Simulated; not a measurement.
Input (CCSD(T)/STO-3G):

Input:
```yaml
crystal:
  periodic: [false, false, false]
  atoms:
    - {symbol: C, position_ang: [-2.25084546, -0.02756413, -0.11565726]}
    - {symbol: C, position_ang: [-1.11033469, 0.12750955, 0.49176546]}
    - {symbol: C, position_ang: [0.12917447, -0.71272209, 0.20559255]}
    - {symbol: C, position_ang: [1.27049657, 0.11341881, -0.17756154]}
    - {symbol: N, position_ang: [2.15944881, 0.77998730, -0.47294440]}
    - {symbol: H, position_ang: [-2.69045187, -0.63858073, -0.88760347]}
    - {symbol: H, position_ang: [-0.98962825, 0.88681393, 1.26095516]}
    - {symbol: H, position_ang: [-0.07015933, -1.43334932, -0.58841301]}
    - {symbol: H, position_ang: [0.40315246, -1.27864784, 1.10083702]}
basis:
  gaussian:
    orbitals: STO-3G
magnetization: {spin_polarized: true, initial_magnetization: 1}
correlation: {method: ccsd_t, electrons: outside_noble_gas}
```

Output:

```
Functional definition: HF
integrals: 0.01 GiB planned
401 factors; integrals over basis functions are off by at most 3.3e-5 eV
mean field: 0.07 GiB planned
mean field evaluation 1: about -5588.4800 eV, gradient 2.7e1 eV
mean field evaluation 2: about -5588.6134 eV, gradient 2.7e1 eV
mean field evaluation 4: about -5593.1312 eV, gradient 2.8e0 eV
mean field evaluation 8: about -5593.3595 eV, gradient 1.2e0 eV
mean field evaluation 16: about -5593.5911 eV, gradient 3.1e-4 eV
mean field evaluation 32: about -5593.4535 eV, gradient 3.1e-1 eV
mean field evaluation 64: about -5583.1393 eV, gradient 2.8e1 eV
mean field evaluation 96: about -5589.5289 eV, gradient 1.2e-3 eV
mean field -5593.59109286 eV, -205.5606811905 hartree, gradient 2.2e-6 eV, S^2 1.129643; 3 other end points of the search recorded, 0 dependent functions left out
5 core orbitals not correlated
reference -5593.59109286 eV, -205.5606811905 hartree; 13, 12 occupied and 11, 12 virtual orbitals, 401 factors
second order -7.38088462 eV of doubles, -0.00000000 eV of singles
coupled cluster: 0.08 GiB planned
cycle   1  -8.05065566 eV  change   -6.7e-1 eV  update   1.0e-1
cycle   2  -8.72395203 eV  change   -6.7e-1 eV  update   6.2e-2
cycle   3  -9.06471625 eV  change   -3.4e-1 eV  update   3.9e-2
cycle   4  -9.15764139 eV  change   -9.3e-2 eV  update   2.1e-2
cycle   5  -9.17481383 eV  change   -1.7e-2 eV  update   9.4e-3
cycle   6  -9.18336814 eV  change   -8.6e-3 eV  update   5.2e-3
cycle   7  -9.18973466 eV  change   -6.4e-3 eV  update   2.6e-3
cycle   8  -9.19387575 eV  change   -4.1e-3 eV  update   1.3e-3
cycle   9  -9.19523145 eV  change   -1.4e-3 eV  update   6.1e-4
cycle  10  -9.19534300 eV  change   -1.1e-4 eV  update   2.3e-4
cycle  11  -9.19543673 eV  change   -9.4e-5 eV  update   1.0e-4
cycle  12  -9.19539210 eV  change    4.5e-5 eV  update   4.5e-5
cycle  13  -9.19537833 eV  change    1.4e-5 eV  update   1.6e-5
cycle  14  -9.19536333 eV  change    1.5e-5 eV  update   6.3e-6
cycle  15  -9.19535188 eV  change    1.1e-5 eV  update   2.8e-6
coupled cluster: 0.08 GiB planned
perturbative correction -0.09868544 eV, -0.0036266231 hartree
Total energy: -5602.88513018 eV, -205.9022307623 hartree
```

It need not be the lowest isomer of its formula.

The determinant is spin-contaminated: <S^2> is 1.13 against 0.75 for a pure state.
